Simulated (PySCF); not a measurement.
HS, charge -1, singlet, at a GFN2-xTB geometry (a state made from the parent by changing its charge), with bond 2-1 at 1.4 times its length. The active space is the default one, which starts from the HOMO (one of two degenerate sulfur lone pairs) and the LUMO, not from the S–H bonding orbital. The result needn't be the lowest CASSCF(2,2) solution, and doesn't measure the static correlation of the stretched bond. cc-pVDZ has no diffuse functions, so the LUMO energy and the HOMO-LUMO gap of this anion depend strongly on the basis and aren't physical excitation or attachment energies.

PySCF was given this input:
```python
from pyscf import gto, scf, mcscf
import numpy

mol = gto.M(
    atom='''
S    -0.000000   -0.000000   -0.078642
H     0.000000    0.000000    1.793029
''',
    basis='cc-pvdz',
    charge=-1,
    spin=0,
    verbose=4,
)

mf = scf.RHF(mol)
mf.kernel()
mc = mcscf.CASSCF(mf, 2, 2)
mc.fix_spin_(ss=0.0)
mc.kernel()
occ = numpy.linalg.eigvalsh(mc.fcisolver.make_rdm1(mc.ci, mc.ncas, mc.nelecas))[::-1]
ss = mc.fcisolver.spin_square(mc.ci, mc.ncas, mc.nelecas)[0]
print('natural occupations', occ.round(4), ' <S^2>', round(ss, 4))
```

Q: What is the computed total energy (PySCF with CASSCF(2,2)/cc-pVDZ)?

A: -398.0566 Eh

Q: Estimate the natural occupations of the active orbitals that CASSCF(2,2)/cc-pVDZ returns for this input.

A: 1.99, 0.01

Q: Predict the SCF-reference HOMO energy from CASSCF(2,2)/cc-pVDZ.

A: -2.16 eV

Q: Predict the SCF-reference HOMO-LUMO gap from CASSCF(2,2)/cc-pVDZ.

A: 10.88 eV

Q: What SCF-reference Mulliken (on the basis functions themselves) charges in atom order does CASSCF(2,2)/cc-pVDZ give?

A: S1 -0.78, H2 -0.22
